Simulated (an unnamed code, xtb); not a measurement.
Breaking the B1–F3 bond in BFH2O (SMILES OBF) (multiplicity 1 held, fragments rigid). Energies count from the point at 1.327 Å.
Geometry at that point (charge 0, multiplicity 1):
```xyz
5

B     -0.3560    -0.1697    -0.2196
H     -1.2844    -0.6674    -0.7800
F     -0.1423     1.1333    -0.3545
O      0.5051    -0.8606     0.5561
H      0.3044    -1.7990     0.6194
```

```csv
level,energy at R = 4.247 Å (kcal/mol),cost
GFN2-xTB,129.88,-
R-HF/cc-pVDZ,235.66,-
U-HF/cc-pVDZ,127.57,-
R-MP2/cc-pVDZ,205.60,-
U-MP2/cc-pVDZ,168.13,-
R-SCS-MP2/cc-pVDZ,200.74,-
U-SCS-MP2/cc-pVDZ,164.81,-
U-CCSD/cc-pVDZ,160.35,-
R-CCSD(T)/cc-pVDZ,-30.52,-
U-CCSD(T)/cc-pVDZ,161.72,-
R-CCSDT/cc-pVDZ,162.99,-
R-CCSDT(Q)/cc-pVDZ,156.34,-
"CASSCF(6,4)/cc-pVDZ",141.29,-
"SC-NEVPT2 on CASSCF(6,4)/cc-pVDZ",164.54,×1
"FIC-NEVPT4(SD) on CASSCF(6,4)/cc-pVDZ",162.23,×1
"FIC-MRCISD on CASSCF(6,4)/cc-pVDZ",158.67,-
"FIC-MRCISD+Q on CASSCF(6,4)/cc-pVDZ",161.02,×1
```

The rows run from -30.52 (R-CCSD(T)/cc-pVDZ) to 235.66 kcal/mol (R-HF/cc-pVDZ). In cc-pVDZ the value moves R-HF 235.66, R-MP2 205.60, R-CCSD(T) -30.52, a shift of -266.18 from R-HF to R-CCSD(T). The negative R-CCSD(T) value is a failure of the method, not the bond's true energy: on a closed-shell reference its curve turns over at long bonds, whereas U-CCSD(T) gives 161.72 and FIC-MRCISD+Q 161.02 kcal/mol at the same point.

R- and RO- levels are restricted; in cc, def2 and unpolarised 6-31G sets they are followed outwards from rest. U- levels take the lowest unrestricted solution at each point, which mixes spins at long bonds. Active spaces are followed from a long bond inwards. Levels need not reach the same state.

Frozen-core correlation.

Doubts at one or more of the structures used: a restricted determinant that unrestricted orbitals would lower (R-HF/cc-pVDZ, R-MP2/cc-pVDZ, R-SCS-MP2/cc-pVDZ, R-CCSD(T)/cc-pVDZ, R-CCSDT/cc-pVDZ, R-CCSDT(Q)/cc-pVDZ); a spin-contaminated determinant (U-HF/cc-pVDZ, U-MP2/cc-pVDZ, U-SCS-MP2/cc-pVDZ, U-CCSD/cc-pVDZ, U-CCSD(T)/cc-pVDZ); other coupled-cluster roots lie near (R-CCSD(T)/cc-pVDZ, R-CCSDT/cc-pVDZ, R-CCSDT(Q)/cc-pVDZ); T1 above 0.05 (R-CCSD(T)/cc-pVDZ, R-CCSDT/cc-pVDZ, R-CCSDT(Q)/cc-pVDZ); active orbitals that take no part (CASSCF(6,4)/cc-pVDZ, SC-NEVPT2 on CASSCF(6,4)/cc-pVDZ, FIC-NEVPT4(SD) on CASSCF(6,4)/cc-pVDZ, FIC-MRCISD on CASSCF(6,4)/cc-pVDZ, FIC-MRCISD+Q on CASSCF(6,4)/cc-pVDZ).

Run with the unnamed code (Gaussian basis) for Hartree–Fock, density functionals and correlated methods; xtb for the GFN methods. Each number belongs to the level named beside it. The GFN methods have no spin term and hold the electronic entropy of 300 K.

Costs are rough ratios of core time to FIC-NEVPT4(SD) on CASSCF(6,4)/cc-pVDZ (about 1.4 s over the structures, on one shared machine); a dash marks a level with no comparable run of its own.

The unnamed code is a quantum-chemistry and plane-wave program.
